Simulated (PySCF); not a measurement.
One of the candidates below gave these computed data.

All candidates are C6H11ClOSi.

* 1H NMR: chemical shifts (computed TMS as zero) by class: 5.44 (2 H), 4.21 (2 H), 1.81 (2 H), 1.72 (2 H), 0.93 (3 H) ppm [GIAO PBE0/pcSseg-1]
* Rotational structure: rotational constants A, B, C: 1.687, 0.566, 0.463 GHz [GFN2-xTB]
* NMR, other nuclei: isotropic shieldings of nuclei other than C and H, by class: 188 (1 O), 388 (1 Si), 1001 (1 Cl) ppm [GIAO PBE0/pcSseg-1]
* 13C NMR: chemical shifts (computed TMS as zero) by class: 167.6 (1 C), 78.0 (1 C), 70.9 (1 C), 23.9 (1 C), 17.5 (1 C), 11.0 (1 C) ppm [GIAO PBE0/pcSseg-1]
* Dipole: 3.12 D [PBE0/pcSseg-1]

Gas-phase values; electronic properties from PySCF, density fitting. Levels stand in brackets. Isolated species at its GFN2-xTB geometry (one conformer only). NMR classes are plain means over equivalent atoms (diastereotopic ones count apart unless rotation or inversion swaps them), as if these changed places fast.

Question: Which candidate is it?
A. `CC(C)=C(C=O)C[SiH2]Cl`
B. `C=CC[Si@@H](O)[C@H](Cl)C=C`
C. `CC(C)/C([SiH3])=C/C(=O)Cl`
D. `CCCOC1=C([SiH2]Cl)C1`

Answer: D. It is `CCCOC1=C([SiH2]Cl)C1`. Numbering: `[CH3:1][CH2:2][CH2:3][O:4][C:5]1=[C:6]([SiH2:7][Cl:8])[CH2:9]1`. Its formula, C6H11ClOSi, gives 2 degrees of unsaturation: 1 ring and 1 π bond in the structure found. 6 carbons fall into 6 classes; from least to most shielded: vinylic carbon bearing oxygen [C5] (167.6 ppm), chain sp3 carbon bound to oxygen [C3] (78.0 ppm), fully substituted alkene carbon [C6] (70.9 ppm), chain CH2 carbon [C2] (23.9 ppm), allylic carbon [C9] (17.5 ppm), methyl carbon [C1] (11.0 ppm). Hydrogen classes from least to most shielded: 2 H on a chlorine-bound silicon, Si7 (5.44 ppm), 2 H on an sp3 carbon bound to oxygen, C3 (4.21 ppm), 2 H on a chain CH2 carbon, C2 (1.81 ppm), 2 H on an allylic carbon, C9 (1.72 ppm), 3 H on a methyl carbon, C1 (0.93 ppm, a mean of values up to 0.6 ppm apart in this geometry). The other shieldings belong to: 188 ppm, ether oxygen [O4]; 388 ppm, chlorine-bound silicon [Si7]; 1001 ppm, silicon-bound chlorine [Cl8]. The optimised geometry has point group C1 and is an asymmetric top.

The others, at the same levels:
- `CC(C)=C(C=O)C[SiH2]Cl` fails: its computed 13C shifts are 193.1 (1 C), 175.8 (1 C), 141.7 (1 C), 27.9 (1 C), 22.6 (1 C), 20.2 (1 C) ppm, 1H shifts are 9.62 (1 H), 5.68 (2 H), 2.37 (3 H), 2.14 (3 H), 1.45 (2 H) ppm and rotational constant A is 2.169 GHz (against 1.687 GHz).
- `CC(C)/C([SiH3])=C/C(=O)Cl` fails: it has 5 carbon classes against 6; its computed 13C shifts are 201.3 (1 C), 181.1 (1 C), 136.6 (1 C), 41.8 (1 C), 23.5 (2 C) ppm, 1H shifts are 6.65 (1 H), 4.30 (3 H), 2.87 (1 H), 1.20 (6 H) ppm and smallest rotational constant is 0.537 GHz (against 0.463 GHz).
- `C=CC[Si@@H](O)[C@H](Cl)C=C` fails: its computed 13C shifts are 146.5 (1 C), 140.0 (1 C), 122.3 (1 C), 120.4 (1 C), 54.6 (1 C), 27.9 (1 C) ppm, 1H shifts are 6.22 (1 H), 5.99 (1 H), 5.51 (1 H), 5.37 (1 H), 5.36 (1 H), 5.26 (1 H), 4.66 (1 H), 3.98 (1 H), 2.31 (1 H), 2.04 (1 H), 1.91 (1 H) ppm and rotational constant A is 1.292 GHz (against 1.687 GHz).

Each candidate is one conformer, not necessarily the lowest. Dipoles, sizes and rotational constants follow the conformer. The torsions of the flexible species, by atom-mapped SMILES:
- `[CH3:1][CH2:2][CH2:3][O:4][C:5]1=[C:6]([SiH2:7][Cl:8])[CH2:9]1`: C1–C2–C3–O4 180°, C2–C3–O4–C5 -75°, C3–O4–C5–C6 -3°, C5–C6–Si7–Cl8 -122°
- `[CH3:1][C:2]([CH3:3])=[C:4]([CH:5]=[O:6])[CH2:7][SiH2:8][Cl:9]`: C2–C4–C5–O6 -179°, C2–C4–C7–Si8 176°, C4–C7–Si8–Cl9 -177°
- `[CH3:1][CH:2]([CH3:3])/[C:4]([SiH3:5])=[CH:6]/[C:7](=[O:8])[Cl:9]`: C1–C2–C4–Si5 75°, C4–C6–C7–O8 0°

The conformers of `C=CC[Si@@H](O)[C@H](Cl)C=C` aren't listed.

Timing: 4 timed runs behind this (PBE0/pcSseg-1 NMR shielding; inputs of 20 atoms) took 49 s to 1.7 min of wall time each, on one thread of various Arm Neoverse and Intel Xeon processors. The hosts were shared, so the times are rough.
